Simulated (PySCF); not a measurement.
Intended: OPb, singlet, at a GFN2-xTB geometry (such geometries of metal compounds can be far from the true shape) (core potentials on Pb), BLYP/def2-SVPD, TDA (PySCF).

PySCF was given this input:
```python
from pyscf import gto, scf, dft, tdscf

mol = gto.M(
    atom='''
Pb   -0.000000   -0.000000   -0.170634
O     0.000000    0.000000    1.748994
''',
    basis='def2-svpd',
    ecp={'Pb': 'def2-svpd'},
    charge=0,
    spin=0,
    verbose=4,
)

mf = dft.RKS(mol)
mf.xc = 'blyp'
mf.max_cycle = 2
mf.kernel()
td = mf.TDA()
td.nstates = 5
td.kernel()
td.analyze(verbose=3)
```

The log (banner, timings and long lists left out):

```
    S. Lehtola, C. Steigemann, M. J. T. Oliveira, and M. A. L. Marques,  SoftwareX 7, 1–5 (2018)
XC functionals = blyp
    A. D. Becke,  Phys. Rev. A 38, 3098 (1988)
    C. Lee, W. Yang, and R. G. Parr,  Phys. Rev. B 37, 785 (1988)
    B. Miehlich, A. Savin, H. Stoll, and H. Preuss,  Chem. Phys. Lett. 157, 200 (1989)
radial grids:
    Treutler-Ahlrichs [JCP 102, 346 (1995); DOI:10.1063/1.469408] (M4) radial grids

becke partition: Becke, JCP 88, 2547 (1988); DOI:10.1063/1.454033
pruning grids: <function nwchem_prune>
grids dens level: 3
symmetrized grids: False
atomic radii adjust function: <function treutler_atomic_radii_adjust>
small_rho_cutoff = 0
Set gradient conv threshold to 3.16228e-05
Initial guess from minao.
tot grids = 37312
init E= -244.157720098573
  HOMO = -0.788585365033783  LUMO = -0.66659740224366  gap/eV = 3.31946
cycle= 1 E= -267.410886811177  delta_E= -23.3  |g|= 1.67  |ddm|= 13.9
  HOMO = -0.123092724827888  LUMO = -0.00461808028719483  gap/eV = 3.22386
cycle= 2 E= -267.395096764316  delta_E= 0.0158  |g|= 1.72  |ddm|= 7.37
SCF not converged.
SCF energy = -267.395096764316

******** <class 'pyscf.tdscf.rks.TDA'> for <class 'pyscf.dft.rks.RKS'> ********
nstates = 5 singlet
deg_eia_thresh = 1.000e-03
wfnsym = None
conv_tol = 1e-05
eigh lindep = 1e-12
eigh level_shift = 0
eigh max_cycle = 100

WARN: Ground state SCF is not converged

Excitation energies (eV)
[3.53623354 3.53623354 4.14088449 4.26769899 4.26770298]

** Singlet excitation energies and oscillator strengths **
Excited State   1:      3.53623 eV    350.61 nm  f=0.0677
Excited State   2:      3.53623 eV    350.61 nm  f=0.0677
Excited State   3:      4.14088 eV    299.41 nm  f=0.0000
Excited State   4:      4.26770 eV    290.52 nm  f=0.0000
Excited State   5:      4.26770 eV    290.52 nm  f=0.0000
```

**Question.** Find the mistake and give the fix.

**Answer.** The response ran on an unconverged SCF. The run doesn't converge: `WARN: Ground state SCF is not converged`. Mend: converge the SCF first.
```diff
 mf.xc = 'blyp'
-mf.max_cycle = 2
 mf.kernel()
```
The mended run converges to -268.00351 Eh.
